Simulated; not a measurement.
C$_{2}$H$_{7}$BO, SMILES `BCCO`. Charge 0, multiplicity 1.

```xyz
11

B     0.1007   -0.2857   -1.6884
C    -0.2859   -0.4197   -0.1933
C     0.3259    0.5634    0.7845
O     0.1123    0.2240    2.1397
H     1.0252    0.3934   -2.0383
H    -0.4962   -0.9089   -2.5186
H     0.0626   -1.4398    0.0585
H    -1.3760   -0.4827   -0.0720
H    -0.0442    1.5773    0.5761
H     1.4103    0.5897    0.6554
H    -0.8347    0.1889    2.2963
```

Q: What are the harmonic wavenumbers in cm⁻¹ at PBE0-D4/def2-TZVP (finite differences of forces, unscaled)? (Best estimate.)

A: Computed: 90, 186, 236, 283, 455, 534, 771, 849, 990, 1045, 1084, 1094, 1155, 1217, 1266, 1320, 1372, 1398, 1424, 1502, 2571, 2649, 2964, 3005, 3038, 3101, 3860.

Q: Is this a minimum?

A: Yes, all 27 modes are real.

Q: Give the ideal-gas thermochemistry at 298.15 K and 1 bar (rigid rotor, harmonic oscillator; point group C1, symmetry number 1).

A: Zero-point energy 236.0 kJ/mol; H(298) − E = 254.1 kJ/mol; entropy 309.0 J/(mol·K), of which translation 159.5, rotation 101.2, vibration 48.3; G(298) − E = 162.0 kJ/mol. Modes under 100 cm⁻¹ are hindered rotations or soft bends, so the harmonic entropy is rough.

Q: And at 400, 500, 600, 800 and 1000 K?

A: 
| T (K) | H − E (kJ/mol) | S (J/mol/K) | G − E (kJ/mol) |
| --- | --- | --- | --- |
| 400 | 264.3 | 338.4 | 129.0 |
| 500 | 276.4 | 365.2 | 93.8 |
| 600 | 290.2 | 390.4 | 56.0 |
| 800 | 322.0 | 435.9 | -26.7 |
| 1000 | 358.1 | 476.1 | -118.0 |

Q: Rotational constants (cm⁻¹)?

A: 0.9496, 0.1314, 0.1217.

Wall times of runs on this molecule (11 atoms): PBE0-D4/def2-TZVP relaxation, 23 s; PBE0-D4/def2-TZVP vibrational analysis, 74 s. They ran on 2 threads of Intel Xeon 6975P-C. The hosts were shared, so the times are rough. The program was a development build.
